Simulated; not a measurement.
The numbers below are computed, except where a source is named.
Ionisation ladder of fermium, from Fm66+ to Fm87+. Each ion is in the ground configuration listed by NIST, and IE = E(next ion) - E(this ion). Code: a radial shooting solver on a logarithmic mesh with Libxc functionals. Model: Dirac Kohn-Sham, PBE, spin-unpolarised, spherical densities, point nucleus; open shells are shared between the two j in proportion to 2j + 1.

species      configuration  E (hartree)  IE, Delta-SCF (eV)  -e(HOMO) (eV)   HOMO  <r> HOMO (bohr)  IE, NIST (eV)    kind  error (eV)
Fm66+    [Ar] 3d10 4s2 4p4  -31077.4754              4932.0         4722.2  4p3/2            0.275           4760  theory      +172.0
Fm67+    [Ar] 3d10 4s2 4p3  -30896.2267              5018.8         4807.3  4p3/2            0.274           4840  theory      +178.8
Fm68+    [Ar] 3d10 4s2 4p2  -30711.7906              5105.6         4892.6  4p3/2            0.273           5420  theory      -314.4
Fm69+    [Ar] 3d10 4s2 4p1  -30524.1639              5192.5         4977.8  4p3/2            0.272           5510  theory      -317.5
Fm70+        [Ar] 3d10 4s2  -30333.3435              5799.7         5754.0  4s1/2            0.250           5760  theory       +39.7
Fm71+        [Ar] 3d10 4s1  -30120.2095              5891.6         5845.5  4s1/2            0.250           5860  theory       +31.6
Fm72+            [Ar] 3d10  -29903.6978              9316.2         9105.7  3d5/2            0.122           9200  theory      +116.2
Fm73+             [Ar] 3d9  -29561.3347              9509.3         9296.6  3d5/2            0.122           9370  theory      +139.3
Fm74+             [Ar] 3d8  -29211.8729              9704.0         9488.9  3d5/2            0.121           9570  theory      +134.0
Fm75+             [Ar] 3d7  -28855.2584              9900.1         9682.6  3d5/2            0.120           9770  theory      +130.1
Fm76+             [Ar] 3d6  -28491.4379             10097.6         9877.8  3d5/2            0.120           9970  theory      +127.6
Fm77+             [Ar] 3d5  -28120.3592             10296.5        10074.4  3d5/2            0.119          10160  theory      +136.5
Fm78+             [Ar] 3d4  -27741.9709             10496.7        10272.3  3d5/2            0.118          10660  theory      -163.3
Fm79+             [Ar] 3d3  -27356.2230             10698.3        10471.6  3d5/2            0.118          10860  theory      -161.7
Fm80+             [Ar] 3d2  -26963.0671             10901.2        10672.1  3d5/2            0.117          11080  theory      -178.8
Fm81+             [Ar] 3d1  -26562.4563             11105.2        10873.9  3d5/2            0.117          11280  theory      -174.8
Fm82+                 [Ar]  -26154.3461             12410.6        11785.6  3p3/2            0.131          11850  theory      +560.6
Fm83+         [Ne] 3s2 3p5  -25698.2651             12597.3        11967.7  3p3/2            0.130          12020  theory      +577.3
Fm84+         [Ne] 3s2 3p4  -25235.3221             12784.4        12150.2  3p3/2            0.130          12220  theory      +564.4
Fm85+         [Ne] 3s2 3p3  -24765.5033             12971.7        12333.0  3p3/2            0.129          12390  theory      +581.7
Fm86+         [Ne] 3s2 3p2  -24288.8018             13158.9        12515.8  3p3/2            0.129          14180  theory     -1021.1
Fm87+         [Ne] 3s2 3p1  -23805.2205             13345.7        12698.2  3p3/2            0.128          14400  theory     -1054.3

Reference values: NIST Atomic Spectra Database (exp. = measured, semi-emp. = semi-empirical, theory = theoretical value adopted there). The ionisation energy per charge of the ion left behind rises most, in proportion, at Fm72+ ([Ar] 3d10), from 81.828 to 127.62 eV. Spin polarisation and multiplet splitting are left out, so open shells lie too high by an amount that depends on their filling. Sharing an open shell by 2j + 1 raises it above the true ground level by a part of the spin-orbit splitting, which enters the differences from NIST.

Beside tabulated values, note that spin-unpolarised runs miss the spin-polarisation part of the exchange energy of open shells.

Timing: 23 timed runs behind this took 0.06 to 0.11 s of wall time each (median 0.08 s), on one thread (processor not recorded).
